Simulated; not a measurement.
Compare A (`[SiH3]C[Se][SiH3]`) with its isomer B (`[SiH3][SiH2]C[SeH]`).

Computed with an electronic-structure code on PBE0-D4/def2-TZVP structures; ΔE is electronic, products minus reactants. CCSD(T)/CBS adds triple-zeta CCSD(T) − MP2 to the extrapolated MP2 energy (def2 sets, frozen cores). Functionals use def2-TZVPP. B3LYP here is the variant with VWN-RPA as its local correlation; programs differ in this. For Se outer-core shells are correlated without core-valence functions, which leaves a few kJ/mol of doubt a bond. Scalar relativity is left out up to krypton. One conformer a species, not always the lowest.

Which is lower in electronic energy at CCSD(T)/CBS, and by how much? (Best estimate.)

The program gave: A, by 55.7 kJ/mol.

Give E(B) − E(A) in kJ/mol with PBE-D4, ωB97M-V, B3LYP, B3LYP-D4, CCSD(T)/def2-TZVPP, HF/def2-TZVPP, MP2/def2-TZVPP. (Best estimate.)

The calculation gave: PBE-D4 44.1, ωB97M-V 55.9, B3LYP 53.6, B3LYP-D4 53.5, CCSD(T)/def2-TZVPP 52.1, HF/def2-TZVPP 64.4, MP2/def2-TZVPP 60.9. None reverses the order clearly.

Largest T1 diagnostic: 0.011.

In def2-TZVPP, CCSD(T) changes the Hartree–Fock value by −12.3 kJ/mol (the triples alone add −0.8 kJ/mol) and MP2 changes it by −3.5 kJ/mol. From PBE to PBE0 (25 % exact exchange), in def2-TZVPP and without D4, E(B) − E(A) moves by +3.5 kJ/mol.

Wall-clock times of runs on species here (12 atoms): PBE-D4/def2-TZVPP single point (2 runs), 1.2 to 2.7 s each; B97M-V/def2-TZVPP single point, 3.6 s; PBE0-D4/def2-TZVP relaxation (2 runs), 13 to 26 s each; CCSD(T)/def2-TZVPP single point (2 runs), 68 s to 3.4 min each. They ran on 4 threads of AMD EPYC 7B13 or AMD EPYC 9R45. The hosts were shared, and the program was a development build.
